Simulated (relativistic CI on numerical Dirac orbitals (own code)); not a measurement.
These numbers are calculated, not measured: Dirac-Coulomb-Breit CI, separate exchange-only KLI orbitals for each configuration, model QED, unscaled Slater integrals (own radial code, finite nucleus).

CI space (outside the closed core [Kr] 4d10 4f14 5s2): 5p⁶5d¹⁰6s, 5p⁶5d¹⁰5f, 5p⁶5d¹⁰6p, 5p⁶5d¹⁰6d, 5p⁶5d⁹6s5f, 5p⁶5d¹⁰6f, 5p⁶5d⁹6s², 5p⁶5d¹⁰6g, 5p⁶5d¹⁰5g, 5p⁶5d⁹6s5g, 5p⁶5d¹⁰7s, 5p⁵5d¹⁰6s5f, 5p⁶5d⁹6s6p, 5p⁶5d¹⁰7p, 5p⁶5d¹⁰7d, 5p⁶5d⁹6s6d, 5p⁶5d¹⁰8s, 5p⁵5d¹⁰6s5g, 5p⁶5d¹⁰8p. Double excitations out of closed p, d and f shells are left out; levels of such configurations are missing from the list, as are those of other unlisted configurations, and high levels can miss mixing partners.

At this charge transitions that keep the count of f electrons are usually good to a few per cent. Levels that differ in their count of f electrons can be misplaced by several ten thousand cm⁻¹, since the correlation energy of f electrons is missing or only estimated; rates across such gaps can be off by orders of magnitude.

Outline of the computed level scheme of Fm XXII. Lowest level of each configuration: 5p⁶5d¹⁰6s ²S1/2 at 0.000 eV; 5p⁶5d¹⁰5f ²F°5/2 at 14.349 eV; 5p⁶5d¹⁰6p ²P°1/2 at 33.494 eV; 5p⁶5d¹⁰6d ²D3/2 at 120.559 eV; 5p⁶5d⁹6s² ²D5/2 at 135.007 eV; 5p⁶5d⁹6s5f ⁴P°1/2 at 140.128 eV; 5p⁶5d¹⁰5g ²G7/2 at 157.328 eV; 5p⁶5d⁹6s6p ⁴P°5/2 at 164.053 eV.

Some strong electric-dipole decays among the lowest 45 levels: 5p⁶5d¹⁰5g ²G7/2 → 5p⁶5d¹⁰5f ²F°5/2 (8.4e+11 s⁻¹); 5p⁶5d¹⁰5g ²G9/2 → 5p⁶5d¹⁰5f ²F°7/2 (8.2e+11 s⁻¹); 5p⁶5d¹⁰6d ²D3/2 → 5p⁶5d¹⁰6p ²P°1/2 (2.5e+11 s⁻¹); 5p⁶5d⁹6s5f ⁴D°1/2 → 5p⁶5d¹⁰6s ²S1/2 (1.5e+11 s⁻¹); 5p⁶5d⁹6s5f ⁴D°3/2 → 5p⁶5d¹⁰6s ²S1/2 (1.4e+11 s⁻¹); 5p⁶5d¹⁰6d ²D3/2 → 5p⁶5d¹⁰5f ²F°5/2 (1.4e+11 s⁻¹); 5p⁶5d¹⁰6d ²D5/2 → 5p⁶5d¹⁰5f ²F°7/2 (1.3e+11 s⁻¹); 5p⁶5d¹⁰6d ²D5/2 → 5p⁶5d¹⁰6p ²P°3/2 (1.1e+11 s⁻¹).

LS names give the leading component of a level, which can be under half, so a name can repeat, a term be missing and a line seem to break the LS rules.

Time and hardware: the run behind this needed 1.8 s on one thread of Arm Neoverse V2. The host was shared with other jobs, which can slow a run.
